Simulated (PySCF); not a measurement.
[Ta(NH2)(CH3)4] (charge 0, multiplicity 1)

Level of theory: TPSSh-D3(BJ)/def2-TZVP // r2SCAN-D4/def2-SVP in PySCF.

```yaml
HOMO: -5.95 eV
dipole_moment: 2.62 D
HOMO–LUMO gap: 4.03 eV
LUMO: -1.92 eV
charge on the central atom (Mulliken): 1.18 e
total_energy: -272.7558 Ha
cost: roughly 25 core-minutes
```

```xyz
20

Ta    -0.2050     0.1287    -0.0705
N     -1.9737     0.7381    -0.7266
H     -2.2135     0.9200    -1.7018
H     -2.7914     0.9205    -0.1439
C     -0.0764    -0.1350     2.0846
H      0.9207    -0.4743     2.4130
H     -0.8154    -0.8860     2.4170
H     -0.2934     0.8206     2.5948
C      1.0829     1.8593     0.3886
H      1.2146     2.4847    -0.5140
H      2.0884     1.5928     0.7580
H      0.6048     2.4981     1.1543
C     -0.1208    -2.0747    -0.0207
H      0.8387    -2.4853     0.3388
H     -0.3021    -2.4864    -1.0310
H     -0.9189    -2.4705     0.6347
C      1.2884    -0.1666    -1.6239
H      2.2587    -0.5053    -1.2225
H      1.4593     0.7801    -2.1671
H      0.9370    -0.9263    -2.3450
```
